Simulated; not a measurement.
Excited configurations of the protactinium ion Pa60+: one electron is placed in a higher orbital outside [Ar] 3d10 4s2. The ground configuration is [Ar] 3d10 4s2 4p1. Method: scalar-relativistic Kohn-Sham, LDA (Slater exchange, Perdew-Wang correlation), spin-unpolarised, spherical densities, finite nucleus; Fermi nuclear charge, rms radius 5.6995 fm; computed with a radial shooting solver on a logarithmic mesh with Libxc functionals. Excitation = E - E(ground); binding = E(ion) - E, where the ion is the core of charge +61; n* = 61/sqrt(2 binding) in atomic units. These energies are relativistic, and a one-electron ion of charge +61 with no core already has n* below n in this formula (scalar-relativistic equation, point nucleus: 5s 4.911, 5d 4.975, 5f 4.987, 6f 5.984, 7p 6.944, 7d 6.971, 7f 6.982). The quantum defect is therefore taken as that value minus n*, so that it holds no relativistic shift of the bare ion.

outer orbital	excitation (eV)	binding (eV)	n*	quantum defect	eigenvalue (eV)	<r> (bohr)
5s	1366.7	2580.3	4.429	0.481	-2560.0	0.4839
5d	1700.5	2246.6	4.747	0.228	-2227.1	0.5065
5f	1823.4	2123.6	4.883	0.104	-2102.3	0.4860
6f	2481.4	1465.6	5.877	0.107	-1452.7	0.7500
7p	2781.0	1166.0	6.589	0.355	-1157.5	1.053
7d	2834.7	1112.3	6.746	0.224	-1103.8	1.071
7f	2875.5	1071.5	6.874	0.109	-1062.7	1.063

The Delta-SCF ionisation energy is 3947.1 eV (NIST Atomic Spectra Database: 4161 eV, theoretical). Self-interaction in the functional shifts the binding energies and quantum defects, so they are the method's values and not measured ones. Spin polarisation and multiplet splitting are left out, so open shells lie too high by an amount that depends on their filling. Spin-orbit splitting is averaged out at the scalar-relativistic level.

Beside tabulated values, note that spin-unpolarised runs miss the spin-polarisation part of the exchange energy of open shells, and scalar-relativistic runs lack spin-orbit coupling.

Run times: 9 timed runs behind this needed 0.08 to 0.09 s of wall time each (median 0.09 s), on one thread (processor not recorded).
